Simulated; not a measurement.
Consider the redistribution: `[CH3][Sn][OH]` + `C[SiH](Cl)I` → `[OH][Sn][Cl]` + `C[SiH](C)I`.

Program: an electronic-structure code. Geometries: PBE0-D4/def2-TZVP. ΔE: electronic, gas phase. CCSD(T)/CBS is the MP2 limit (def2-TZVPP, def2-QZVPP) plus CCSD(T) − MP2 in def2-TZVPP, frozen cores. Elements past krypton have def2 core potentials. For I, Sn outer-core shells are correlated without core-valence functions, which leaves a few kJ/mol of doubt a bond. Each species was taken in one conformer, which may not be the lowest.

`[CH3][Sn][OH]`:

Cartesian coordinates in Å:
```
C -0.840 0.436 0.100
Sn -0.100 -1.584 -0.334
O 1.819 -1.084 -0.247
H -0.461 0.764 1.074
H -1.930 0.490 0.116
H -0.468 1.135 -0.656
H 1.981 -0.157 -0.053
```

`C[SiH](Cl)I`:

```xyz
8

C    -0.842    0.630    0.066
Si    0.702   -0.365   -0.168
Cl    0.348   -1.885   -1.499
I     1.421   -1.305    1.964
H    -0.656    1.450    0.762
H    -1.164    1.043   -0.893
H    -1.641    0.005    0.466
H     1.832    0.428   -0.698
```

`[OH][Sn][Cl]`:

```xyz
4

O     0.653    0.757   -0.053
Sn   -1.029   -0.188    0.364
Cl   -0.294   -2.255   -0.509
H     0.670    1.685    0.198
```

`C[SiH](C)I`:

Cartesian coordinates in Å:
```
C -0.944 -1.281 -0.131
Si 0.452 -0.096 -0.471
C 0.573 1.252 0.807
I 0.073 0.945 -2.669
H -1.900 -0.753 -0.096
H -0.786 -1.775 0.833
H -1.003 -2.047 -0.905
H 1.741 -0.825 -0.589
H -0.357 1.822 0.858
H 0.766 0.815 1.792
H 1.386 1.942 0.571
```

| species | SCS-MP2/def2-QZVPP energy (Eh) |
| --- | --- |
| `[CH3][Sn][OH]` | -329.40629 |
| `C[SiH](Cl)I` | -1086.58903 |
| `[OH][Sn][Cl]` | -749.37394 |
| `C[SiH](C)I` | -666.64861 |

(1) Work out ΔE.

(2) What do rigid-rotor, harmonic-oscillator terms from PBE0-D4/def2-TZVP frequencies (298.15 K, 1 bar) make of the CCSD(T)/CBS value? (Best estimate.)

Largest T1 diagnostic among the species: 0.017.

## Answers

(1) ΔE = (-749.37394) + (-666.64861) − (-329.40629) − (-1086.58903) = -0.02723 Eh = -0.74 eV. CCSD(T)/CBS gives -0.75 eV.

(2) The program gave: ΔZPE = +0.03 eV, ΔH = -0.72 eV, ΔS = -6 J/(mol·K), ΔG = -0.71 eV.

In def2-TZVPP, CCSD(T) changes the Hartree–Fock value by +0.12 eV (the triples alone add +0.01 eV) and MP2 changes it by +0.12 eV. Leaving LDA and LC-ωPBE aside and taking each functional with its dispersion term where it has one, the values, not all of them listed here, spread over 0.08 eV, from B97M-V to PBE-QIDH.

Wall times of runs on species here (4 to 11 atoms): LC-wPBE/def2-TZVPP single point (2 runs), 0.8 to 2.1 s each on 2 to 4 threads; PBE0-D4/def2-TZVPP single point (4 runs), 0.75 to 3.5 s each on 2 to 4 threads; MP2/def2-QZVPP single point (2 runs), 13 to 24 s each on 4 threads; PBE0-D4/def2-TZVP relaxation (4 runs), 6.5 to 37 s each on 2 to 4 threads; CCSD(T)/def2-TZVPP single point (4 runs), 4.6 s to 3.8 min each on 2 to 4 threads, plus one NVIDIA H100 GPU for one of the runs; PBE0-D4/def2-TZVP vibrational analysis (4 runs), 16 s to 2.9 min each on 2 to 4 threads. They ran on AMD EPYC 7R13 or Arm Neoverse V2. The hosts and some GPUs were shared with other jobs. The program was a development build.
